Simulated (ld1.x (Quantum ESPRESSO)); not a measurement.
**Rn, TM: configuration errors across variants**

```
Element                 : radon
Generator               : ld1.x (Quantum ESPRESSO) 7.5
Type                    : norm-conserving Troullier–Martins (Kleinman–Bylander form)
Functional              : Wu–Cohen
Relativity              : scalar-relativistic
Frozen core             : [Xe] 4f14
Valence charge          : 18
Reference configuration : 5d10 6s2 6p4 (charge +2)
Partial waves           : 6s (bound): rc 1.60 bohr; 6p (bound): rc 1.85 bohr; 5d (bound): rc 1.30 bohr
Local potential         : the d channel
Core correction         : none
```

All-electron excitation energies from the reference (eV): (1) 5d10 6s2 6p6 -32.225; (2) 5d10 6s2 6p5 -20.441; (3) 5d10 6s2 6p3 29.793; (4) 5d9 6s2 6p6 21.004; (5) 5d10 6s2 6p2 69.495; (6) 5d10 6s2 6p5.5 -27.365; (7) 5d10 6s1 6p6 -5.430.

Tests that are not counted but printed errors over 1 eV. “wave 6s (bound): rc 1.60 bohr becomes 6s (bound): rc 1.06 bohr”: 5d9 6s2 6p6 (solver errors, printed error -256 eV).

A true bound ghost makes a file unfit for plane-wave use even where its test errors are small: the radial tests pick states by their node count and pass the ghost by. Where a test does run into it, the solver fails or the error is huge.

Errors AE − PS in meV (a dash: test not solved or not reliable):

```csv
change,(1),(2),(3),(4),(5),(6),(7),bound ghosts
base,-1.9,+5.9,-19,-350,-40,+3.5,-0.4,"s, p"
wave 6s (bound): rc 1.60 bohr becomes 6s (bound): rc 1.06 bohr,-4.2,+5.0,-20,–,-49,+1.9,-23,"s, p"
wave 6s (bound): rc 1.60 bohr becomes 6s (bound): rc 1.30 bohr,-4.0,+5.1,-20,-382,-47,+2.1,+21,"s, p"
wave 6s (bound): rc 1.60 bohr becomes 6s (bound): rc 1.44 bohr,-2.5,+5.6,-19,-358,-42,+3.1,-4.8,"s, p"
wave 6s (bound): rc 1.60 bohr becomes 6s (bound): rc 1.58 bohr,-2.0,+5.8,-19,-351,-40,+3.4,-0.9,"s, p"
wave 6s (bound): rc 1.60 bohr becomes 6s (bound): rc 1.82 bohr,-1.9,+5.9,-19,-350,-40,+3.5,+0.6,"s, p"
wave 6s (bound): rc 1.60 bohr becomes 6s (bound): rc 2.24 bohr,-1.1,+6.2,-18,-347,-37,+4.1,-12,"s, p"
wave 6s (bound): rc 1.60 bohr becomes 6s (bound): rc 2.36 bohr,+0.1,+6.6,-17,-345,-34,+4.8,-24,"s, p"
```

Task: Give the same row for: wave 6s (bound): rc 1.60 bohr becomes 6s (bound): rc 2.06 bohr.

Result: -1.6, +6.0, -18, -349, -39, +3.7, -4.2; bound ghosts: s, p.

Run times: 9 timed runs behind this took 1.4 to 2.3 s of wall time each (median 1.5 s), on one thread (processor not recorded).
